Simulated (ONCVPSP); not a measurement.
**Logarithmic derivatives: Lr, ONCV**

ONCVPSP 4.0.1 input, shortened (lines: element, Z, core and valence counts, functional; n l f; lmax; l rc ep ncon nbas qcut; lloc lpopt rc5 dvloc0; l nproj debl; icmod fcfact rcfact), LDA (Perdew-Zunger), scalar-relativistic:

```
  Lr 103.00   14    5        3      upf
    1    0    2.00
    2    0    2.00
    2    1    6.00
    3    0    2.00
    3    1    6.00
    3    2   10.00
    4    0    2.00
    4    1    6.00
    4    2   10.00
    4    3   14.00
    5    0    2.00
    5    1    6.00
    5    2   10.00
    5    3   14.00
    6    0    2.00
    6    1    6.00
    6    2    1.00
    7    0    1.75
    7    1    0.25
    2
    0    1.70    0.00    5    8    6.30
    1    2.30    0.00    3    6    5.20
    2    2.50    0.00    5    9    3.40
    4    5    1.60    4.00
    0    2    0.50
    1    2    3.00
    2    3    2.20
    3    5.00    1.30
```

The phase is arctan(r·R′/R) of the radial function R(r), unwrapped; energies in Ha, scanned from -4 to 5 Ha. A pole is an energy at which the radial function vanishes at the test radius. The pseudo phase is shifted by a multiple of π to meet the all-electron one at the reference energy, and phase errors are pseudo minus all-electron; the curves can meet again beyond the range given. Levels narrower than the energy grid can be missing from the lists of poles.

```
channel  radius (bohr)  reference energy (Ha)  poles, all-electron  poles, pseudo  unbroken range about the reference energy with phases within 0.05 rad  phase error 1 Ha above the reference energy (rad)
      s           1.73                  -0.21                -1.98          -1.98                                                        the whole range                                             +0.000
      p           2.33                  -0.05          -0.84, 4.02    -0.84, 3.98                                                        the whole range                                             +0.004
      d           2.54                  -0.07           0.68, 4.83     0.68, 4.83                                                        the whole range                                             -0.000
```

Phases in the p channel:

```
E (Ha)  all-electron  pseudo
 -3.98         1.368   1.369
 -3.74         1.358   1.358
 -3.50         1.346   1.346
 -3.26         1.332   1.332
 -3.02         1.314   1.314
 -2.78         1.292   1.292
 -2.54         1.262   1.262
 -2.30         1.219   1.219
 -2.06         1.151   1.152
 -1.82         1.021   1.022
 -1.58         0.663   0.663
 -1.34        -0.575  -0.575
 -1.10        -1.338  -1.338
 -0.86        -1.559  -1.559
 -0.62        -1.669  -1.669
 -0.38        -1.749  -1.749
 -0.14        -1.824  -1.824
  0.10        -1.911  -1.911
  0.34        -2.030  -2.030
  0.58        -2.221  -2.221
  0.82        -2.575  -2.573
  1.06        -3.190  -3.185
  1.30        -3.797  -3.792
  1.54        -4.140  -4.136
  1.78        -4.322  -4.319
  2.02        -4.430  -4.428
  2.26        -4.501  -4.499
  2.50        -4.552  -4.550
  2.74        -4.590  -4.589
  2.98        -4.621  -4.620
  3.22        -4.646  -4.646
  3.46        -4.669  -4.669
  3.70        -4.688  -4.690
  3.94        -4.706  -4.709
  4.18        -4.724  -4.728
  4.42        -4.741  -4.748
  4.66        -4.758  -4.770
  4.90        -4.776  -4.795
```

Timing: the ONCVPSP run behind this took 5.5 s on one thread (processor not recorded).
